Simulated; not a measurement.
A set of 12 reactions (redistribution), with CCSD(T)/CBS values in kJ/mol:

```tsv
reaction	ΔE
`[F][GaH][ZnH]` + `BO[SiH3]` → `[SiH3][O][ZnH]` + `[BH2][GaH][F]`	119.6
`CS[SiH]` + `[SiH3]O[SiH](S)Cl` → `CS[Si]O[SiH3]` + `S[SiH2]Cl`	-6.1
`[NH2][W](=[O])([OH])=[S]` + `[F][Ga]([Cl])[Cl]` → `[O]=[W]([OH])([F])=[S]` + `[NH2][Ga]([Cl])[Cl]`	-17.1
`CS[SiH](O)F` + `[CH3][AlH][GeH3]` → `CS[SiH2]O` + `[CH3][Al]([F])[GeH3]`	-44.1
`[SeH][SiH2][SeH]` + `F[SiH2]OC[SiH3]` → `[SiH3][SiH2][SeH]` + `F[SiH2]OC[SeH]`	83.3
`[SiH3]OC[SiH2]S` + `C[N](C)[AlH][Cl]` → `[SiH3]OC[SiH2]Cl` + `C[N](C)[AlH][SH]`	18.7
`CB(S)CCl` + `O[SiH2][SiH3]` → `CB(O)S` + `[SiH3][SiH2]CCl`	-22.8
`[NH]=[W](=[NH])([OH])[F]` + `[CH3][Al]1[CH2][O]1` → `[CH3][W](=[NH])(=[NH])[OH]` + `[F][Al]1[CH2][O]1`	-38.8
`CS[SiH]` + `BF` → `F[SiH]` + `BSC`	9.9
`OC[CH2][SnH3]` + `C=[C]([AlH2])[SiH2]O` → `C=[C]([AlH2])[SnH3]` + `OCC[SiH2]O`	-5.7
`[OH][Ge]([OH])([OH])[OH]` + `FB([SiH3])Br` → `[OH][Ge]([OH])([OH])[SiH3]` + `OB(F)Br`	-117.7
`FB(CCl)[SiH2]S` + `[CH3][GeH2][F]` → `[F][GeH2][SiH2]S` + `CB(F)CCl`	-40.9
```

Program: an electronic-structure code. Geometries: PBE0-D4/def2-TZVP. ΔE: electronic, gas phase. CCSD(T)/CBS adds triple-zeta CCSD(T) − MP2 to the extrapolated MP2 energy (def2 sets, frozen cores). This one scheme is used for every species. DFT in def2-TZVPP. B3LYP here is the variant with VWN-RPA as its local correlation; programs differ in this. Elements past krypton have def2 core potentials. For Br, Ga, Ge, Se, Sn, W outer-core shells are correlated without core-valence functions, which leaves a few kJ/mol of doubt a bond. Scalar relativity is left out up to krypton. Each species was taken in one conformer, which may not be the lowest.

Q: Give the mean, mean absolute and largest difference (level minus CCSD(T)/CBS, kJ/mol) for: PBE-D4, PBE0-D4, B3LYP-D4, ωB97X-V, ωB97M-V, B2PLYP, PBE0, B3LYP, MP2/def2-TZVPP, CCSD/def2-TZVPP, CCSD(T)/def2-TZVPP, HF/def2-QZVPP, MP2/def2-QZVPP, CCSD/CBS(def2). (Best estimate.)

A: The calculation gave: 
| level | mean | mean absolute | largest |
| --- | --- | --- | --- |
| PBE-D4 | 0.6 | 7.3 | 26.1 |
| PBE0-D4 | 1.3 | 5.8 | 19.0 |
| B3LYP-D4 | 0.9 | 5.1 | 15.7 |
| ωB97X-V | 0.7 | 3.4 | 18.8 |
| ωB97M-V | 1.2 | 4.6 | 15.3 |
| B2PLYP | 0.4 | 3.3 | 11.2 |
| PBE0 | 1.0 | 6.1 | 21.3 |
| B3LYP | 0.3 | 6.0 | 19.8 |
| MP2/def2-TZVPP | 0.2 | 2.8 | -6.3 |
| CCSD/def2-TZVPP | -0.1 | 1.8 | 5.6 |
| CCSD(T)/def2-TZVPP | 0.1 | 1.7 | 5.1 |
| HF/def2-QZVPP | 2.5 | 5.6 | 12.2 |
| MP2/def2-QZVPP | 0.0 | 2.7 | -6.8 |
| CCSD/CBS(def2) | -0.1 | 1.1 | -2.5 |

The largest T1 diagnostic in the set is 0.023, for `[O]=[W]([OH])([F])=[S]` (customary mark 0.02).

CCSD(T)/CBS is a level of theory with its own doubt, and the functionals carry their triple-zeta basis error, so these figures describe this set and don't rank the functionals.

Wall times of runs on species here (3 to 13 atoms): PBE-D4/def2-TZVPP single point (47 runs), 0.4 to 14 s each on 2 to 4 threads, plus one NVIDIA H100 GPU for one of the runs; CCSD(T)/def2-QZVPP single point (3 runs), 4.2 to 4.8 s each on 2 threads, plus one NVIDIA H100 GPU for one of the runs; MP2/def2-QZVPP single point (42 runs), 4.2 to 60 s each on 2 to 4 threads, plus one NVIDIA H100 GPU for 2 of the runs; CCSD(T)/def2-TZVPP single point (45 runs), 0.75 s to 7.1 min each on 2 to 4 threads, plus one NVIDIA H100 GPU for 4 of the runs. They ran on various AMD EPYC, Arm Neoverse and Intel Xeon processors (where recorded). Some hosts and some GPUs were shared with other jobs. The program was a development build.
